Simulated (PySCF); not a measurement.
**Am(2+) (americium, charge +2): PW91 calculation**

Configuration: [Rn] 5f6 7s1, 7s spin antiparallel (an excited configuration). All numbers are calculated (PySCF 2.14, scalar relativity by spin-free X2C-1e, in ANO-RCC-VTZP (9s8p6d4f2g1h, 120 functions)).

```
Total energy                                                  : -30400.59 hartree
One-electron energy                                           : -41149.61 hartree
Hartree (Coulomb) energy                                      : 11268.34 hartree
Exchange-correlation energy                                   : -519.32 hartree
⟨S²⟩                                                          : 9.7536
⟨L²⟩                                                          : 12.175
Sum of ⟨r⟩                                                    : 51.07 bohr
Sum of ⟨r²⟩                                                   : 64.39 bohr²
Traceless quadrupole moment −½Σ⟨3z² − r²⟩ along its main axis : 0.903 e·bohr²
Langevin diamagnetic susceptibility                           : -51.0 ×10⁻⁶ cm³/mol
Time after the integrals                                      : about 6 core-seconds
```

```csv
shell,electrons,mean orbital energy (hartree),spread (hartree),"rms radius, mean of both spins (bohr)"
1s β,1,-4587.11934,0,0.0145
1s α,1,-4587.11897,0,0.0145
2s α,1,-868.68391,0,0.0589
2s β,1,-868.68314,0,0.0589
2p α,3,-720.54643,0.00415,0.0560
2p β,3,-720.54565,0.00438,0.0560
3s α,1,-222.21878,0,0.151
3s β,1,-222.19510,0,0.151
3p α,3,-181.19079,0.01590,0.156
3p β,3,-181.16618,0.02028,0.156
3d α,5,-144.43614,0.01399,0.144
3d β,5,-144.41660,0.01639,0.144
4s α,1,-58.19618,0,0.323
4s β,1,-58.18036,0,0.323
4p α,3,-44.70746,0.02826,0.349
4p β,3,-44.69392,0.03065,0.349
4d α,5,-30.89506,0.02680,0.365
4d β,5,-30.88029,0.02857,0.365
4f α,7,-16.90356,0.03065,0.361
4f β,7,-16.88041,0.03605,0.361
5s α,1,-13.65064,0,0.664
5s β,1,-13.57185,0,0.664
5p α,3,-9.38865,0.04259,0.746
5p β,3,-9.28710,0.06100,0.746
5d α,5,-4.84565,0.03870,0.878
5d β,5,-4.72166,0.05476,0.878
6s α,1,-2.58308,0,1.46
6s β,1,-2.46568,0,1.46
6p α,3,-1.53753,0.01731,1.79
6p β,3,-1.45390,0.03915,1.79
5f α,6,-0.82994,0.04416,1.37
7s β,1,-0.60749,0,3.63
```

Spin-orbit coupling, absent here, splits the open shell strongly. With the s spin flipped the determinant is a mixture of two multiplicities, not a spectroscopic state.

Densities and radii are taken from the X2C orbitals without a picture-change correction, which distorts them close to the nucleus.
